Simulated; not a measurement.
Reactions of `FBBr`.

Calculated with an electronic-structure code (gas phase, PBE0-D4/def2-TZVP geometries, no zero-point term in ΔE). CCSD(T)/CBS adds triple-zeta CCSD(T) − MP2 to the extrapolated MP2 energy (def2 sets, frozen cores). This one scheme is used for every species, atoms too. Functionals use def2-TZVPP. No spin–orbit coupling; open shells (•) take unrestricted orbitals. Spin–orbit coupling would lower the free atoms: a little for Cl, F. For Br outer-core shells are correlated without core-valence functions, so the limit isn't a true one: a few kJ/mol of doubt a bond, and 10 to 20 or more in all where bonds break to atoms. Scalar relativity is left out up to krypton. Each species was taken in one conformer, which may not be the lowest.

| reaction | CCSD(T)/CBS(def2) (kcal/mol) |
| --- | --- |
| `FBBr` + CH₃OH → `COBBr` + H–F | -2.2 |
| `FBBr` + H₂ → `BBr` + H–F | 28.3 |
| `FBBr` + HBr → `BrBBr` + H–F | 13.5 |
| `FBBr` + Cl• → `F[B]Br`• + HCl | 3.5 |
| `FBBr` + CH₃OH → `OCBBr` + H–F | ? |
| `FBBr` + F• → `F[B]Br`• + H–F | -31.3 |
| `FBBr` + CH₃NH₂ → `CNBBr` + H–F | -3.4 |
| `FBBr` + `OCF` → `FBOCF` + HBr | -12.7 |
| `FBBr` → `F[B]Br`• + H• | ? |
| `FBBr` + `F[C](F)F`• → `F[B]Br`• + `FC(F)F` | ? |

Task: Fill in the missing values. (An estimate is asked.)

Result: Computed: `FBBr` + CH₃OH → `OCBBr` + H–F: +30.3 kcal/mol; `FBBr` → `F[B]Br`• + H•: +111.2 kcal/mol; `FBBr` + `F[C](F)F`• → `F[B]Br`• + `FC(F)F`: -3.3 kcal/mol.

Largest T1 diagnostic: 0.014, for `F[C](F)F`•.

Wall-clock times of runs on species here (2 to 9 atoms): PBE0-D4/def2-TZVPP single point (17 runs), 0.05 to 4.8 s each; PBE0-D4/def2-TZVP relaxation (17 runs), 0.15 to 43 s each; CCSD(T)/def2-TZVPP single point (17 runs), 0.1 s to 3.1 min each; PBE0-D4/def2-TZVP vibrational analysis (17 runs), 0.15 s to 2.9 min each. They ran on 2 to 4 threads of various AMD EPYC and Arm Neoverse processors (where recorded). Some hosts were shared, and the program was a development build.
